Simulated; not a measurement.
A geometry optimisation was started from the structure below. Ga2O3, start arrangement: linear chain, atoms in the order O-Ga-O-Ga-O.

```xyz
5

O      0.0000     0.0000    -3.9061
Ga     0.0000     0.0000    -1.9530
O      0.0000     0.0000     0.0000
Ga     0.0000     0.0000     1.9530
O      0.0000     0.0000     3.9061
```
Charge 0, spin multiplicity 1.

Calculation: PBE-D3(BJ)/def2-TZVP, restricted.

After 8 energy evaluations the energy has fallen by 259.2 kJ/mol and the network of the start is kept, and the end is a linear chain O–Ga–O–Ga–O. The end point (D∞h): saddle of order 2, 82i, 82i cm⁻¹. The lowest imaginary mode moves mainly O3. The symmetry of the start probably held the run here.
Displaced along the imaginary mode, the structure relaxes by a further 7.62 kJ/mol and now the bonds are those of the previous point: a bent chain O–Ga–O–Ga–O (now against before: sorted bond angles differing by up to 47°). The end point (C2v): minimum.

Final geometry:
Distances (Å): O1–Ga2 1.660, Ga2–O3 1.769, O3–Ga4 1.769, Ga4–O5 1.660; angles (°): O1–Ga2–O3 176.8, Ga2–O3–Ga4 133.0, O3–Ga4–O5 176.8.

The multiplicity was held at 1; other spin states were not compared, and one may lie lower. Bonds are judged by distance (1.2 times the sum of covalent radii, 1.32 for bridging hydrogen, 1.5 where pieces are held stiffly; atoms across a flat four-ring of two O, N, S or halogen bridges, and doubly bridged s-block atoms, are not joined).
